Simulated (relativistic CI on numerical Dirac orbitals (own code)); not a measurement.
Radial Dirac CI calculation of Cm¹⁴⁺.

Command:

```sh
python run_levels.py task.json out
```

Input:

```
atom Cm  Z=96  charge=14  electrons=82
nucleus A=247  rms_radius_fm=5.8153
hamiltonian dirac-coulomb  breit=on  qed=on  c_scale=1
orbitals kli  potential=per-configuration
slater_scale 0.6
correlation none
mixing on
grid step=0.0125 r_max=17.3
scf mixing=0.4 start=green max_iterations=150 tolerance=1e-05 node_fill=0.01
configurations
  [Xe] 4f14 5d10 5f 6s2 6p
end
```

Output:

```
SCF 1: [Xe] 4f14 5d10 5f 6s2 6p
 iter      energy (Ha)   residual   last orbital (Ha)
    1    -31003.128728   6.43e+00    -14.31897
    2    -31226.767810   2.72e+00    -10.64977
    3    -31271.038261   3.69e-01     -8.50540
    4    -31271.787042   2.26e-01     -8.52254
    5    -31272.075817   1.72e-02     -8.31898
    6    -31272.078614   5.48e-03     -8.30638
    7    -31272.078691   2.14e-04     -8.30551
    8    -31272.078689   5.30e-05     -8.30505
    9    -31272.078690   4.76e-05     -8.30507
   10    -31272.078689   2.06e-06     -8.30510
orbital energies (Ha): 5p3/2 -17.5252  5d3/2 -13.6706  5d5/2 -13.2322  6s -10.0719  5f5/2 -8.8087  5f7/2 -8.7238  6p1/2 -9.1003  6p3/2 -8.3051
configuration averages (Ha): Dirac-Coulomb, Breit, QED
  5f 6p                       -31272.078689   43.971771   31.235407
levels: no., configuration, term, J, E (cm-1), weight
   1 5f 6p                  3G   3                0.0  0.72
   2 5f 6p                  3F   2             6695.4  0.49
   3 5f 6p                  3D   3            18124.1  0.51
   4 5f 6p                  3G   4            20316.7  0.43
   5 5f 6p                  3F   3           172017.6  0.44
   6 5f 6p                  3F   2           177356.9  0.47
   7 5f 6p                  3G   4           178983.6  0.57
   8 5f 6p                  3D   1           182062.2  1.00
   9 5f 6p                  3D   3           190192.3  0.46
  10 5f 6p                  3G   5           191178.7  1.00
  11 5f 6p                  1G   4           192071.1  0.51
  12 5f 6p                  1D   2           200954.7  0.60
lowest total energy -31197.455096 Ha
end: converged
```

Against the reference input this run has: SCF tolerance 1e-05, Slater scale 0.6, node fill of the KLI weights 0.01. The reference run ends at -31197.485931 Ha with Breit and QED terms.
